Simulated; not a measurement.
```yaml
crystal:
  periodic: [false, false, false]
  atoms:
    - {symbol: B, position_ang: [-1.203593, 1.468360, 0.904827]}
    - {symbol: C, position_ang: [1.467877, 1.667912, -0.637266]}
    - {symbol: O, position_ang: [2.103864, -0.535018, -1.758871]}
    - {symbol: Si, position_ang: [-0.327405, -2.349719, 0.166735]}
    - {symbol: H, position_ang: [-2.790774, 1.870299, -0.887988]}
    - {symbol: H, position_ang: [-1.631589, 2.700000, 2.886913]}
    - {symbol: H, position_ang: [2.893570, 3.284648, -0.968147]}
    - {symbol: H, position_ang: [-1.713195, -4.205477, -1.668262]}
    - {symbol: H, position_ang: [1.377048, -3.992876, 1.928128]}
basis:
  gaussian: {orbitals: 6-31G}
hamiltonian: {xc: {name: HF}}
correlation: {method: ccsd_t}
```

```sh
$ dft run in.yaml --threads 2 --pin off --events-out ev --progress --plain --max-ram 4352MiB
```

Task: How does the program answer? (Best estimate.)

Result: The calculation gave: The calculation stopped without meeting its thresholds.
```
Functional definition: HF
628 factors; integrals over basis functions are off by at most 2.2e-4 eV
mean field evaluation 1: about -11611.9895 eV, gradient 7.5e1 eV
mean field evaluation 2: about -11612.0123 eV, gradient 7.5e1 eV
mean field evaluation 4: about -11630.5545 eV, gradient 3.5e1 eV
mean field evaluation 8: about -11640.2816 eV, gradient 9.3e0 eV
mean field evaluation 16: about -11641.5017 eV, gradient 2.4e-1 eV
mean field evaluation 32: about -11641.3761 eV, gradient 3.0e0 eV
mean field evaluation 64: about -11641.5129 eV, gradient 1.6e-3 eV
mean field evaluation 544: about -11639.7705 eV, gradient 1.9e-4 eV
mean field -11641.51294961 eV, -427.8177099974 hartree, gradient 5.2e-6 eV, S^2 0.000000; 11 other end points of the search recorded, 0 dependent functions left out; unrestricted orbitals would lower it
mean field evaluation 768: about -11641.5129 eV, gradient 1.2e-3 eV
determinant -11641.51294961 eV, -427.8177099974 hartree, with singles and doubles -11657.68585795 eV, -428.4120534164 hartree
determinant -11639.77051753 eV, -427.7536767996 hartree, with singles and doubles -11654.29315205 eV, -428.2873737742 hartree
unrestricted determinant -11655.13169949 eV, -428.3181898241 hartree, S^2 5.4636
8 core orbitals not correlated: weight in the atoms' cores, before any rotation towards them, 1.000 or more for the frozen orbitals, at most 0.000 for the correlated occupied ones
reference -11641.51294961 eV, -427.8177099974 hartree; 11, 11 occupied and 31, 31 virtual orbitals, 628 factors
second order -11.20849018 eV of doubles, -0.00000000 eV of singles
cycle   1  -16.21428031 eV  change   -4.1e-2 eV  update   3.8e-2
cycle   2  -16.23793855 eV  change   -2.4e-2 eV  update   3.4e-2
cycle   3  -16.36898753 eV  change   -1.3e-1 eV  update   3.1e-2
cycle   4  -16.46570923 eV  change   -9.7e-2 eV  update   2.5e-2
cycle   5  -16.49744885 eV  change   -3.2e-2 eV  update   2.1e-2
cycle   6  -16.54529425 eV  change   -4.8e-2 eV  update   2.0e-2
cycle   7  -16.54824602 eV  change   -3.0e-3 eV  update   2.0e-2
cycle   8  -16.52823986 eV  change    2.0e-2 eV  update   2.0e-2
cycle   9  -16.55273343 eV  change   -2.4e-2 eV  update   1.9e-2
cycle  10  -16.58405843 eV  change   -3.1e-2 eV  update   1.7e-2
cycle  11  -16.60839948 eV  change   -2.4e-2 eV  update   1.5e-2
cycle  12  -16.64355726 eV  change   -3.5e-2 eV  update   1.2e-2
[...]
cycle 267  -16.70329014 eV  change    1.7e-7 eV  update   5.8e-5
cycle 268  -16.70328906 eV  change    1.1e-6 eV  update   5.8e-5
cycle 269  -16.70329878 eV  change   -9.7e-6 eV  update   5.8e-5
cycle 270  -16.70329921 eV  change   -4.3e-7 eV  update   5.8e-5
cycle 271  -16.70329797 eV  change    1.2e-6 eV  update   5.8e-5
cycle 272  -16.70330007 eV  change   -2.1e-6 eV  update   5.8e-5
cycle 273  -16.70331249 eV  change   -1.2e-5 eV  update   5.8e-5
cycle 274  -16.70334446 eV  change   -3.2e-5 eV  update   5.8e-5
cycle 275  -16.70334243 eV  change    2.0e-6 eV  update   5.8e-5
cycle 276  -16.70334271 eV  change   -2.8e-7 eV  update   5.8e-5
cycle 277  -16.70334305 eV  change   -3.4e-7 eV  update   5.8e-5
cycle 278  -16.70334380 eV  change   -7.5e-7 eV  update   5.8e-5
cycle 279  -16.70332858 eV  change    1.5e-5 eV  update   5.8e-5
cycle 280  -16.70333404 eV  change   -5.5e-6 eV  update   5.8e-5
cycle 281  -16.70333490 eV  change   -8.7e-7 eV  update   5.8e-5
cycle 282  -16.70332757 eV  change    7.3e-6 eV  update   5.8e-5
cycle 283  -16.70334416 eV  change   -1.7e-5 eV  update   5.8e-5
cycle 284  -16.70334310 eV  change    1.1e-6 eV  update   5.8e-5
cycle 285  -16.70334209 eV  change    1.0e-6 eV  update   5.8e-5
cycle 286  -16.70334208 eV  change    1.3e-8 eV  update   5.8e-5
cycle 287  -16.70334491 eV  change   -2.8e-6 eV  update   5.8e-5
cycle 288  -16.70334509 eV  change   -1.8e-7 eV  update   5.8e-5
cycle 289  -16.70331116 eV  change    3.4e-5 eV  update   5.8e-5
cycle 290  -16.70330129 eV  change    9.9e-6 eV  update   5.7e-5
cycle 291  -16.70328274 eV  change    1.9e-5 eV  update   5.6e-5
cycle 292  -16.70329324 eV  change   -1.0e-5 eV  update   5.5e-5
cycle 293  -16.70328691 eV  change    6.3e-6 eV  update   5.5e-5
cycle 294  -16.70329199 eV  change   -5.1e-6 eV  update   5.5e-5
cycle 295  -16.70330067 eV  change   -8.7e-6 eV  update   5.5e-5
cycle 296  -16.70329785 eV  change    2.8e-6 eV  update   5.5e-5
cycle 297  -16.70327642 eV  change    2.1e-5 eV  update   5.5e-5
cycle 298  -16.70326991 eV  change    6.5e-6 eV  update   5.5e-5
cycle 299  -16.70325390 eV  change    1.6e-5 eV  update   5.4e-5
Error: not converged in 300 cycles: update norm 5.418e-5, energy change -1.175e-6 eV, smallest ratio of the change in the update to the step in singles and doubles: 2.7e-2
```

The run that failed lasted 33 s of wall time on 2 threads of Intel Xeon 6975P-C. The host was shared, and the program was a development build.
